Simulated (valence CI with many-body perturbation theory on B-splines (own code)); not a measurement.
E1 line list for Fr80+

Calculated by valence CI with perturbative core correlation (CI+MBPT): five valence electrons over a frozen Dirac-Fock core [He], radial functions for each j: 11 s, 11 p, 10 d, 8 f, 5 g, 2 h, with the one-electron correlation potential Σ1 (screened to all orders), the two-electron term Σ2, the three-electron term Σ3, Breit, model QED; selected single and double excitations, second order for the rest, scaled by the run's own slope (own B-spline code, finite nucleus).

No measured spectrum was set against this ion. As an estimate, large intervals hold to a few tenths of a per cent, small ones and those within an open d or f shell to about a per cent. Among the levels kept, up to 7900 cm⁻¹ of a level comes from second order outside the variational space, and about a tenth of that is noise between levels of different J, which matters for small intervals.

Lines 201 to 250 of 600 in falling wavelength, among levels below 20242 eV, chosen from the strongest by gf and those to the six lowest levels. Wavelengths and rates use the calculated energies. Electric multipoles are in the length gauge, E1 and E2 with the static RPA response of the core. Weak lines are less certain than strong ones. Lines between different terms over intervals too small for the method are left out, as are lines whose strength nearly cancels. The highest levels of a list are the least certain.

Levels are named by their leading jj configuration (3d3/2^4 stands for four electrons in 3d with j = 3/2), which in mixed levels can hold well under half, so a name can repeat and another be missing. Letters in brackets count levels of one name in rising energy.

| λ vac (nm) | Upper | Lower | A (s⁻¹) | log gf | Branch % |
| --- | --- | --- | --- | --- | --- |
| 0.3616 | (2s 2p1/2 2p3/2^2 3d3/2) J=7/2 [b] | (2s^2 2p1/2 2p3/2 3d3/2) J=5/2 [b] | 1.09e+13 | -0.77 | 0.4 |
| 0.3612 | (2s 2p1/2 2p3/2^2 3d3/2) J=9/2 | (2s^2 2p1/2 2p3/2 3d3/2) J=7/2 | 1.32e+13 | -0.59 | 34.2 |
| 0.3611 | (2s 2p1/2 2p3/2^2 3p1/2) J=7/2 | (2s^2 2p1/2 2p3/2 3p1/2) J=5/2 | 1.51e+13 | -0.63 | 1.5 |
| 0.3611 | (2s 2p1/2 2p3/2^2 3p3/2) J=9/2 | (2s^2 2p1/2 2p3/2 3p3/2) J=7/2 | 1.20e+13 | -0.63 | 50.3 |
| 0.3594 | (2s 2p1/2^2 2p3/2^2) J=5/2 | (2s^2 2p1/2^2 2p3/2) J=3/2 | 1.54e+13 | -0.75 | 99.5 |
| 0.3591 | (2s 2p1/2 2p3/2^2 3s) J=5/2 [b] | (2s^2 2p1/2 2p3/2 3s) J=3/2 [b] | 9.34e+12 | -0.97 | 1.5 |
| 0.3588 | (2p1/2^2 2p3/2^2 3p3/2) J=5/2 | (2s 2p1/2^2 2p3/2 3p3/2) J=3/2 [b] | 2.68e+13 | -0.51 | 3.4 |
| 0.3581 | (2s 2p1/2 2p3/2^2 3d5/2) J=7/2 [b] | (2s^2 2p1/2 2p3/2 3d5/2) J=5/2 [a] | 7.02e+12 | -0.97 | 0.3 |
| 0.3578 | (2s 2p1/2 2p3/2^3) J=3/2 [a] | (2s^2 2p1/2 2p3/2^2) J=5/2 | 1.59e+12 | -1.91 | 3.2 |
| 0.3567 | (2p1/2^2 2p3/2^2 3s) J=5/2 | (2s 2p1/2^2 2p3/2 3s) J=3/2 [b] | 3.93e+13 | -0.35 | 20.5 |
| 0.3565 | (2p1/2^2 2p3/2^2 3p3/2) J=7/2 | (2s 2p1/2^2 2p3/2 3p3/2) J=5/2 [b] | 4.72e+13 | -0.14 | 6.3 |
| 0.3565 | (2p1/2^2 2p3/2^2 3p3/2) J=5/2 | (2s 2p1/2^2 2p3/2 3p3/2) J=5/2 [b] | 9.42e+12 | -0.97 | 1.2 |
| 0.3559 | (2p1/2^2 2p3/2^2 3p1/2) J=5/2 | (2s 2p1/2^2 2p3/2 3p1/2) J=3/2 [b] | 4.60e+13 | -0.28 | 2.7 |
| 0.3558 | (2p1/2^2 2p3/2^2 3p1/2) J=3/2 | (2s 2p1/2^2 2p3/2 3p1/2) J=1/2 | 3.90e+13 | -0.53 | 2.3 |
| 0.3555 | (2s 2p1/2 2p3/2^3) J=3/2 [a] | (2s^2 2p1/2 2p3/2^2) J=3/2 | 4.77e+13 | -0.44 | 95.4 |
| 0.3555 | (2s 2p1/2 2p3/2^2 3p3/2) J=5/2 [b] | (2s^2 2p1/2 2p3/2 3p3/2) J=3/2 [a] | 1.85e+13 | -0.68 | 2.1 |
| 0.3552 | (2p1/2^2 2p3/2^2 3s) J=3/2 | (2s 2p1/2^2 2p3/2 3s) J=3/2 [b] | 1.87e+13 | -0.85 | 2.9 |
| 0.3540 | (2p1/2^2 2p3/2^2 3s) J=3/2 | (2s 2p1/2^2 2p3/2 3s) J=1/2 | 3.78e+13 | -0.55 | 5.9 |
| 0.3534 | (2s 2p1/2 2p3/2^3) J=5/2 | (2s^2 2p1/2 2p3/2^2) J=5/2 | 4.64e+13 | -0.28 | 93.4 |
| 0.3524 | (2s 2p1/2 2p3/2^2 3p3/2) J=7/2 [c] | (2s^2 2p1/2 2p3/2 3p3/2) J=5/2 [b] | 1.78e+13 | -0.58 | 2.7 |
| 0.3520 | (2s 2p1/2 2p3/2^2 3p3/2) J=5/2 [c] | (2s^2 2p1/2 2p3/2 3p3/2) J=3/2 [b] | 1.97e+13 | -0.66 | 2.7 |
| 0.3517 | (2s 2p1/2 2p3/2^2 3d5/2) J=7/2 [c] | (2s^2 2p1/2 2p3/2 3d5/2) J=5/2 [b] | 1.50e+13 | -0.65 | 9.0 |
| 0.3516 | (2s 2p1/2 2p3/2^2 3d5/2) J=9/2 [c] | (2s^2 2p1/2 2p3/2 3d5/2) J=7/2 [b] | 1.97e+13 | -0.44 | 16.5 |
| 0.3515 | (2s 2p1/2 2p3/2^3) J=1/2 | (2s^2 2p1/2 2p3/2^2) J=1/2 | 3.31e+13 | -0.91 | 27.2 |
| 0.3512 | (2s 2p1/2 2p3/2^3) J=5/2 | (2s^2 2p1/2 2p3/2^2) J=3/2 | 3.10e+12 | -1.46 | 6.2 |
| 0.3510 | (2s 2p1/2 2p3/2^2 3d5/2) J=7/2 [d] | (2s^2 2p1/2 2p3/2 3d5/2) J=7/2 [b] | 1.20e+13 | -0.75 | 2.6 |
| 0.3510 | (2s 2p1/2 2p3/2^2 3p3/2) J=3/2 [d] | (2s^2 2p1/2 2p3/2 3p3/2) J=3/2 [b] | 3.40e+13 | -0.60 | 8.6 |
| 0.3510 | (2s 2p1/2 2p3/2^3) J=3/2 [b] | (2s^2 2p1/2 2p3/2^2) J=1/2 | 3.12e+13 | -0.64 | 25.8 |
| 0.3509 | (2s 2p1/2^2 2p3/2 3d5/2) J=7/2 [b] | (2s^2 2p1/2^2 3d5/2) J=5/2 | 5.66e+13 | -0.08 | 6.3 |
| 0.3509 | (2s 2p1/2 2p3/2^2 3d5/2) J=5/2 [d] | (2s^2 2p1/2 2p3/2 3d5/2) J=5/2 [b] | 2.54e+13 | -0.55 | 1.9 |
| 0.3509 | (2s 2p1/2 2p3/2^2 3d5/2) J=3/2 [d] | (2s^2 2p1/2 2p3/2 3d5/2) J=1/2 | 2.22e+13 | -0.79 | 3.6 |
| 0.3508 | (2s 2p1/2 2p3/2^2 3d5/2) J=3/2 [c] | (2s^2 2p1/2 2p3/2 3d5/2) J=3/2 [b] | 1.85e+13 | -0.86 | 0.6 |
| 0.3508 | (2s 2p1/2^2 2p3/2 3p3/2) J=5/2 [b] | (2s^2 2p1/2^2 3p3/2) J=3/2 | 6.31e+13 | -0.16 | 12.7 |
| 0.3507 | (2p1/2 2p3/2^4) J=1/2 | (2s 2p1/2 2p3/2^3) J=3/2 [b] | 1.33e+14 | -0.31 | 66.4 |
| 0.3506 | (2p1/2^2 2p3/2^3) J=3/2 | (2s 2p1/2^2 2p3/2^2) J=3/2 | 9.81e+13 | -0.14 | 65.9 |
| 0.3505 | (2s 2p1/2 2p3/2^2 3d5/2) J=5/2 [e] | (2s^2 2p1/2 2p3/2 3d5/2) J=3/2 [b] | 2.38e+13 | -0.58 | 2.5 |
| 0.3505 | (2p1/2^2 2p3/2^3) J=3/2 | (2s 2p1/2^2 2p3/2^2) J=1/2 | 2.34e+13 | -0.76 | 15.7 |
| 0.3503 | (2s 2p1/2 2p3/2^2 3d3/2) J=3/2 [c] | (2s^2 2p1/2 2p3/2 3d3/2) J=5/2 [a] | 3.19e+13 | -0.63 | 5.4 |
| 0.3503 | (2s 2p1/2 2p3/2^2 3d5/2) J=7/2 [e] | (2s^2 2p1/2 2p3/2 3d5/2) J=7/2 [b] | 3.02e+13 | -0.35 | 1.0 |
| 0.3501 | (2p1/2 2p3/2^4) J=1/2 | (2s 2p1/2 2p3/2^3) J=1/2 | 6.45e+13 | -0.63 | 32.2 |
| 0.3500 | (2s 2p1/2 2p3/2^2 3d5/2) J=7/2 [c] | (2s^2 2p1/2 2p3/2 3d5/2) J=5/2 [a] | 8.47e+12 | -0.90 | 5.1 |
| 0.3500 | (2s 2p1/2^2 2p3/2 3d3/2) J=3/2 [b] | (2s^2 2p1/2^2 3d3/2) J=3/2 | 6.50e+13 | -0.32 | 14.2 |
| 0.3500 | (2s 2p1/2 2p3/2^2 3p3/2) J=5/2 [e] | (2s^2 2p1/2 2p3/2 3p3/2) J=5/2 [b] | 4.95e+13 | -0.26 | 28.4 |
| 0.3500 | (2s 2p1/2 2p3/2^2 3s) J=1/2 [a] | (2s^2 2p1/2 2p3/2 3s) J=3/2 [a] | 4.21e+13 | -0.81 | 11.0 |
| 0.3497 | (2s 2p3/2^4) J=1/2 | (2s^2 2p3/2^3) J=3/2 | 1.02e+14 | -0.43 | 99.0 |
| 0.3497 | (2s 2p1/2 2p3/2^2 3p3/2) J=3/2 [f] | (2s^2 2p1/2 2p3/2 3p3/2) J=1/2 [b] | 2.25e+13 | -0.78 | 5.8 |
| 0.3496 | (2s 2p1/2^2 2p3/2 3d3/2) J=5/2 [b] | (2s^2 2p1/2^2 3d3/2) J=3/2 | 5.73e+13 | -0.20 | 24.0 |
| 0.3496 | (2s 2p1/2^2 2p3/2 3p1/2) J=1/2 | (2s^2 2p1/2^2 3p1/2) J=1/2 | 6.74e+13 | -0.61 | 6.0 |
| 0.3496 | (2s 2p1/2 2p3/2^2 3p3/2) J=3/2 [e] | (2s^2 2p1/2 2p3/2 3p3/2) J=3/2 [b] | 2.26e+13 | -0.78 | 4.2 |
| 0.3496 | (2s 2p1/2^2 2p3/2 3s) J=1/2 | (2s^2 2p1/2^2 3s) J=1/2 | 6.70e+13 | -0.61 | 9.7 |

(1) How does gf follow from A for the line at 0.3612 nm?

Results:

(1) gf = 1.4992 × (2J+1)_upper × A / σ², with σ = 27688644 cm⁻¹ and 2J+1 = 10: gf = 0.259.

The run behind this needed 2.3 min of wall time on one thread of Arm Neoverse V1. The host was shared, so the time is rough.
